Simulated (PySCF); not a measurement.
CH₆ClNSi. Atoms are numbered in the order given.

```xyz
10

Si    -0.2526    -0.0435     0.5060
C      1.2268    -1.0372     1.0637
N     -1.5335    -1.1102     0.0719
Cl     0.4042     1.1806    -1.0800
H     -0.7742     0.8864     1.5385
H      0.9696    -1.6611     1.9343
H      1.5757    -1.6966     0.2524
H      2.0614    -0.3733     1.3363
H     -1.3395    -1.8934    -0.5467
H     -2.4550    -0.7283    -0.1234
```
Charge 0, spin multiplicity 1.

Coordinates come from a B3LYP-D3(BJ)/def2-SVP optimisation. One conformer was computed; it need not be the lowest.

All values below come from PBE/def2-TZVP (PySCF).

Atomic charges (e):

```json
[
 {"atom": "Si1", "meta-Löwdin": "0.87", "IAO": "1.02"},
 {"atom": "C2", "meta-Löwdin": "-0.61", "IAO": "-0.75"},
 {"atom": "N3", "meta-Löwdin": "-0.71", "IAO": "-0.83"},
 {"atom": "Cl4", "meta-Löwdin": "-0.34", "IAO": "-0.36"},
 {"atom": "H5", "meta-Löwdin": "-0.10", "IAO": "-0.13"},
 {"atom": "H6", "meta-Löwdin": "0.14", "IAO": "0.17"},
 {"atom": "H7", "meta-Löwdin": "0.14", "IAO": "0.16"},
 {"atom": "H8", "meta-Löwdin": "0.14", "IAO": "0.17"},
 {"atom": "H9", "meta-Löwdin": "0.24", "IAO": "0.27"},
 {"atom": "H10", "meta-Löwdin": "0.24", "IAO": "0.27"}
]
```

Computed Mayer and Wiberg (Löwdin basis) orders of the bonds:
| bond | Mayer | Wiberg |
|---|---|---|
| Si1–C2 | 1.02 | 1.24 |
| Si1–N3 | 1.22 | 1.57 |
| Si1–Cl4 | 1.12 | 1.73 |
| Si1–H5 | 0.93 | 0.90 |
| C2–H6 | 0.94 | 0.90 |
| C2–H7 | 0.94 | 0.90 |
| C2–H8 | 0.94 | 0.90 |
| N3–H9 | 0.91 | 0.95 |
| N3–H10 | 0.92 | 0.95 |
